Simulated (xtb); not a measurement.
Al(F)(Et)(NMe2) (C4H11AlFN), SMILES C[CH2][Al]([F])[N](C)C. All values are semi-empirical tight-binding results from xtb (GFN2-xTB unless named), good for trends rather than for accurate numbers. Geometry optimised at GFN2-xTB. The values are those of a single conformer.

For metal compounds this method's bond lengths and energies can be far off.

```
Item                                          Result
-------------------------------------  -------------
orbital gap                                  3.04 eV
zero-point energy                      91.3 kcal/mol
G − E(el) at 298.15 K (modified RRHO)  68.4 kcal/mol
```
